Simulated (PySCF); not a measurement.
# Radial density of Po⁺ (polonium, charge +1)

UHF, [Xe] 4f14 5d10 6s2 6p3, high-spin 4S determinant. Computed with PySCF 2.14 in def2-SVP with the def2 core potential (60 electrons) (4s4p2d, 26 functions), with a scalar-relativistic core potential. This is the valence pseudo-density: the core potential removes the inner electrons and smooths the orbitals near the nucleus.

| r (bohr) | 4πr²ρ (e/bohr) | 4πr²(ρα − ρβ) |
| --- | --- | --- |
| 0.00960 | 2.136e-05 | 0.0000 |
| 0.0161 | 5.640e-05 | 0.0000 |
| 0.0272 | 0.0001323 | 0.0000 |
| 0.0457 | 0.0002356 | 0.0000 |
| 0.0768 | 0.0003539 | 0.0000 |
| 0.129 | 0.001832 | 0.0001 |
| 0.217 | 0.02538 | 0.0007 |
| 0.366 | 0.7369 | 0.0159 |
| 0.615 | 13.06 | 0.2485 |
| 1.03 | 20.04 | -0.0605 |
| 1.74 | 5.711 | 1.0879 |
| 2.93 | 1.575 | 1.1095 |
| 4.92 | 0.1192 | 0.1113 |
| 8.28 | 0.0002887 | 0.0003 |

Energies and moments cover only the electrons outside the core potential. Spin-orbit coupling, which splits the p, d and f shells strongly at this Z, is absent. Spin-orbit coupling is strong in this species (close to jj coupling), so the high-spin LS determinant is a model state, not a physical level.

(1) Where is the radial spin density 4πr²(ρα − ρβ) most negative, and why is it negative at all?

Answers

(1) Around r = 1.03 bohr, down to -0.0605 e/bohr: exchange with the open shell polarises the paired shells in an unrestricted calculation.

Time and hardware: the PySCF run behind this took 0.11 s of wall time on one thread of Arm Neoverse N1. The host was shared, so the time is rough. Work shared with other runs, such as the integrals, isn't counted.
